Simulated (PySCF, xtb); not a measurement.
In(H)(F)2(AsH3) (AsF₂H₄In), SMILES [AsH3].[F][InH][F] (of its parts, which are bonded in the computed structure), neutral, multiplicity 1.

Harmonic wavenumbers (cm⁻¹) from GFN2-xTB run with xtb at its own minimum, in rising order: 47, 85, 97, 113, 122, 169, 218, 311, 332, 347, 385, 916, 976, 998, 1703, 1856, 1965, 2032.

Question: What does PySCF 2.14.0 with PBE-D3(BJ)/def2-SVP give at its own minimum? (The exact figures need the calculation; the answer reports its results.)

Answer: 53, 95, 118, 120, 150, 262, 304, 398, 403, 550, 581, 875, 971, 974, 1795, 2161, 2221, 2243. Paired by order, the mean absolute difference is 97 cm⁻¹ and the zero-point energies are 18.1 and 20.4 kcal/mol.
